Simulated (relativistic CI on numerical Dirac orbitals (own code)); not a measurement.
Calculated at this level of theory: Dirac-Coulomb-Breit CI, orbitals from a KLI potential per configuration, QED by a radiative potential, unscaled Slater integrals (own radial code, finite nucleus).

Configurations in the expansion (outside the closed core [Ar] 3d10): 4s2.4p6.4d10.4f13, 4s2.4p6.4d9.4f14, 4s2.4p6.4d10.4f12.5s, 4s2.4p6.4d10.4f11.5s2, 4s2.4p6.4d10.4f12.5p, 4s2.4p5.4d10.4f14, 4s2.4p6.4d10.4f11.5s.5p, 4s2.4p6.4d10.4f12.5d, 4s2.4p6.4d10.4f11.5p2, 4s2.4p6.4d10.4f11.5s.5d, 4s2.4p6.4d9.4f13.5s, 4s2.4p6.4d9.4f12.5s2, 4s.4p6.4d10.4f14, 4s2.4p6.4d10.4f12.5f, 4s2.4p6.4d10.4f11.5p.5d, 4s2.4p6.4d8.4f14.5s, 4s2.4p6.4d9.4f12.5s.5p, 4s2.4p6.4d9.4f13.5p, 4s2.4p6.4d10.4f12.6s, 4s2.4p6.4d8.4f14.5p, 4s2.4p6.4d10.4f11.5d2, 4s2.4p6.4d10.4f12.5g, 4s2.4p6.4d9.4f12.5p2, 4s2.4p6.4d10.4f12.6p, 4s2.4p6.4d8.4f13.5s2, 4s2.4p6.4d9.4f13.5d, 4s2.4p5.4d10.4f12.5s2, 4s2.4p6.4d8.4f14.5d, 4s2.4p6.4d10.4f12.6d, 4s2.4p5.4d10.4f13.5s, 4s2.4p5.4d9.4f14.5s, 4s2.4p6.4d10.4f12.7s, 4s2.4p6.4d9.4f13.6s, 4p6.4d10.4f14.5s. Levels of other configurations are missing.

At this charge energies of transitions that change n are usually good to better than 1 %, and those within a shell (Δn = 0) to a few per cent.

Outline of the computed level scheme of Fm XLII. Lowest level of each configuration: 4s2.4p6.4d10.4f13 2F°_7/2 at 0.000 eV; 4s2.4p6.4d10.4f12.5s 4H_13/2 at 276.853 eV; 4s2.4p6.4d10.4f12.5p 4G°_11/2 at 363.614 eV.

Some strong electric-dipole decays among the lowest 45 levels: 4s2.4p6.4d10.4f12.5p 2H°_11/2 → 4s2.4p6.4d10.4f12.5s 2I_13/2 (4.4e+10 s⁻¹); 4s2.4p6.4d10.4f12.5p 2F°_7/2 → 4s2.4p6.4d10.4f12.5s 4F_9/2 (4.3e+10 s⁻¹); 4s2.4p6.4d10.4f12.5p 4G°_11/2 → 4s2.4p6.4d10.4f12.5s 4H_13/2 (4.2e+10 s⁻¹); 4s2.4p6.4d10.4f12.5p 4G°_9/2 → 4s2.4p6.4d10.4f12.5s 4H_11/2 (3.8e+10 s⁻¹); 4s2.4p6.4d10.4f12.5p 2K°_13/2 → 4s2.4p6.4d10.4f12.5s 2I_11/2 (3.7e+10 s⁻¹); 4s2.4p6.4d10.4f12.5p 2I°_13/2 → 4s2.4p6.4d10.4f12.5s 2H_11/2 (3.6e+10 s⁻¹); 4s2.4p6.4d10.4f12.5p 2G°_9/2 → 4s2.4p6.4d10.4f12.5s 2F_7/2 (3.4e+10 s⁻¹); 4s2.4p6.4d10.4f12.5p 4I°_11/2 → 4s2.4p6.4d10.4f12.5s 4H_9/2 (3.3e+10 s⁻¹).

LS names give the leading component of a level, which can be under half, so a name can repeat, a term be missing and a line seem to break the LS rules.

The calculation behind this needed 25 s of wall time on one thread (processor not recorded).
